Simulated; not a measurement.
Reactions of H$_{3}$O$_{3}$Sc, SMILES `[OH][Sc]([OH])[OH]`.

Gas-phase electronic energies from the program, PBE0-D4/def2-TZVP geometries. CCSD(T)/CBS adds triple-zeta CCSD(T) − MP2 to the extrapolated MP2 energy (def2 sets, frozen cores). This one scheme is used for every species. DFT in def2-TZVPP. For Ge, Sc outer-core shells are correlated without core-valence functions, which leaves a few kJ/mol of doubt a bond. Scalar relativity is left out up to krypton. One conformer a species, not always the lowest.

```
                                                                           reaction  CCSD/CBS(def2) (kJ/mol)  B97M-V (kJ/mol)  CCSD(T)/CBS(def2) (kJ/mol)
                   `[OH][Sc]([OH])[OH]` + silanol → `[OH][Sc]([OH])[O][SiH3]` + H₂O                      -34              -30                         -35
                             `[OH][Sc]([OH])[OH]` + H–F → `[OH][Sc]([OH])[F]` + H₂O                      -54              -65                         -53
                          `[OH][Sc]([OH])[OH]` + CH₃OH → `C[O][Sc]([OH])[OH]` + H₂O                       -9               -8                         -10
`[OH][Sc]([OH])[OH]` + `C[CH2][Ge][NH2]` → `[NH2][Sc]([OH])[OH]` + `C[CH2][Ge][OH]`                       57               47                          56
                 `[OH][Sc]([OH])[OH]` + `N=C(F)F` → `[OH][Sc]([OH])[F]` + `N=C(O)F`                      -89              -96                         -89
```

Largest T1 diagnostic: 0.016, for `[OH][Sc]([OH])[F]`.

Wall times of runs on species here (2 to 11 atoms): PBE0-D4/def2-TZVPP single point (13 runs), 0.15 to 3.2 s each; B97M-V/def2-TZVPP single point (13 runs), 0.45 to 12 s each; CCSD(T)/def2-TZVPP single point (13 runs), 0.25 s to 4.7 min each; PBE0-D4/def2-TZVP vibrational analysis (13 runs), 0.8 s to 2.5 min each. They ran on 2 to 4 threads of various Arm Neoverse and Intel Xeon processors (where recorded). Some hosts were shared with other jobs. The program was a development build.
